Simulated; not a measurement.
`COB(O)S`, charge 0, multiplicity 1.

(1) Give a relaxed structure at PBE0-D4/def2-TZVP. (Estimate.)

## Answers

(1) The calculation gave: 
```xyz
10

C     1.259    0.392   -0.910
O     0.707   -0.495    0.041
B    -0.551   -0.341    0.529
O    -1.025   -1.228    1.443
S    -1.616    1.037   -0.022
H     1.307    1.411   -0.516
H     2.269    0.051   -1.134
H     0.671    0.395   -1.832
H    -0.372   -1.903    1.650
H    -2.651    0.681    0.752
```
Point group Cs.
This is one stationary point; other conformers may exist.

Wall-clock time of a run on this molecule (10 atoms): PBE0-D4/def2-TZVP relaxation, 31 s. It ran on one NVIDIA H100 GPU, with 2 threads of AMD EPYC 7R13. The host and GPU were shared, so the time is rough. The program was a development build.
